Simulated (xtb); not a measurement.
Cl5Sb, charge -1, doublet, at a GFN2-xTB geometry (a state made from the parent by changing its charge; the spin is typed, not shown lowest); xtb with GFN2-xTB.

This input is right and runs as meant.

Here is a job for xtb.
```
$ xtb mol.xyz --gfn 2 --chrg -1 --uhf 1 --json

# file mol.xyz
6

Sb     0.02642569    -0.23090450    -0.14561588
Cl     2.28105181     0.53795173    -1.02622923
Cl     1.17965370    -1.37467769     1.80676901
Cl    -1.11957999     0.84976082    -2.13779864
Cl    -2.22097810    -1.06286860     0.69519959
Cl    -0.19942449     1.74254724     1.09890692
```

It converges to -25.41692 Eh.

Edit:
```diff
-$ xtb mol.xyz --gfn 2 --chrg -1 --uhf 1 --json
+$ xtb mol.xyz --gfn 3 --chrg -1 --uhf 1 --json
```

### Question
What does the program do after this edit?

### Answer
--gfn 3 names no method. The program accepts it and gives the same energy as the correct input, -25.41692 Eh, so here the slip does no harm.

Edit:
```diff
-$ xtb mol.xyz --gfn 2 --chrg -1 --uhf 1 --json
+$ xtb mol.xyz --gfn 2 --chrg 0 --uhf 1 --json
```

### Question
What happens when this is run?

### Answer
The charge was typed as 0. The run ends without an error, but with the wrong result: -25.09070 Eh against -25.41692 Eh for the correct input (204.7 kcal/mol). Signs: gap 1.36 eV in place of 3.96 eV; gradient norm 0.049 Eh/bohr in place of 0.000 Eh/bohr.

Edit:
```diff
 # file mol.xyz
-6
+5
```

### Question
What does the program do after this edit?

### Answer
The first line of the XYZ file counts one atom too few. The run ends without an error, but with the wrong result: -20.81862 Eh against -25.41692 Eh for the correct input (4.60 Eh). Signs: gap 0.40 eV in place of 3.96 eV; gradient norm 0.031 Eh/bohr in place of 0.000 Eh/bohr.

Edit:
```diff
 # file mol.xyz
-6
+7
+Cl   -2.22097810   -1.06286860    0.69519959
```

### Question
What happens when this is run?

### Answer
The line of atom 5 was pasted twice. The program stops before any SCF cycle: `-1- Found *very* short distance of  0.000E+00 for Cl5-Cl6`.
